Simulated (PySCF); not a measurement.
## Levels of Bk⁶⁰⁺ from EOM-EA-GCCSD

Reference: closed-shell Bk⁶¹⁺, [Kr]; one electron is added. Calculated with PySCF 2.14, two-component X2C-1e with screened spin-orbit coupling, an even-tempered Gaussian basis (18 s from 4.7 bohr⁻², ratio 2.6; 16 p from 6.1 bohr⁻², ratio 2.6; 11 d from 6.1 bohr⁻², ratio 2.6; 5 f from 6.3 bohr⁻², ratio 2.8); frozen [Ar] 3d10; the 112 highest virtual spinors dropped; of the others 74 kept and the rest restored at second order. No Breit or QED terms. Binding energies in eV.

```tsv
level	Koopmans	second order	EOM-CCSD
4d3/2	3877.6	3879.4	3879.3
4d5/2	3796.4	3798.1	3798.0
```

For comparison, the ionisation energy of Bk⁶⁰⁺ is 3877 ± 10 eV (theoretical estimate listed by NIST; NIST Atomic Spectra Database, ionization energies).

Run time: the PySCF run behind this took 11 s of wall time on one thread of Arm Neoverse V1. The host was shared with other jobs, which can slow a run. Work shared with other runs, such as the integrals, isn't counted.
